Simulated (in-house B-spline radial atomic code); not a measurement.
**RPA and G0W0 on wB97X: Th⁷⁺**

Configuration [Xe] 4f14 5d10 6s2 6p3, highest spin, mean-field start wB97X. Computed with an all-electron radial atomic-structure program (B-spline basis): all electrons, scalar-relativistic (spin-free one-electron X2C), finite nucleus, each spin shell either full or empty, empty states to l = 9 with an (l + 1/2)⁻⁴ tail; G0W0 by contour deformation at full frequency.

Without the two-electron picture change, the correlation of inner shells comes somewhat too large for so heavy an element.

Spin-orbit coupling, left out, splits p levels strongly here.

Command:
```bash
python run_gw.py task.json out
```
Settings (radii: box in bohr, nucleus in fm):
```
Z                        90
electrons                83
configuration            [Xe] 4f14 5d10 6s2 6p3
hamiltonian              x2c
method                   wb97x
lmax                     9
rms_radius               5.7848
spin_polarised           True
box_radius               8.41
intervals                65
```

Cost of the run: 12 s on 1 thread of Intel(R) Xeon(R) Platinum 8375C CPU @ 2.90GHz, with other jobs on the host.

Energies (hartree):

```csv
term,value
mean-field total,-26446.89963
Hartree-Fock functional on these orbitals,-26438.34943
direct second order,-8.3871
second-order exchange,2.0775
SOSEX correction,1.9804
```

(1) What is the RPA correlation energy, and what remains with SOSEX?

Quasi-particle levels (eV):

```tsv
level	occupied	mean field	Σx - vxc	Σc	QP weight	G0W0
6p up	yes	-98.05	-2.06	?	?	?
6s down	yes	-120.52	0.73	-3.07	0.972	-122.85
5d down	yes	-172.91	-6.37	0.35	0.949	-178.92
6p down	no	-86.91	4.52	-2.65	0.967	-85.05
```

G0W0 = mean field + (Σx - vxc) + Σc, with Σc (partial-wave tail included) taken at the quasi-particle energy. Only the outer levels were computed. Levels of low weight are left out.

(2) Where does G0W0 put 6p up?

Results:

(1) RPA gives -7.5225 hartree (-2.47 eV per electron); RPA + SOSEX gives -5.5421, and the second-order doubles -6.3096 hartree (no singles). RPA lacks exchange-type terms and so overcorrelates at short range.

(2) At -101.10 eV, with Σc = -0.99 eV and a quasi-particle weight of 0.969. The tabulated removal energy is 95 ± 2.1 eV (NIST, tabulated theory); the calculation leaves out spin-orbit coupling, Breit and QED terms, and what these don't explain is the method's own error.
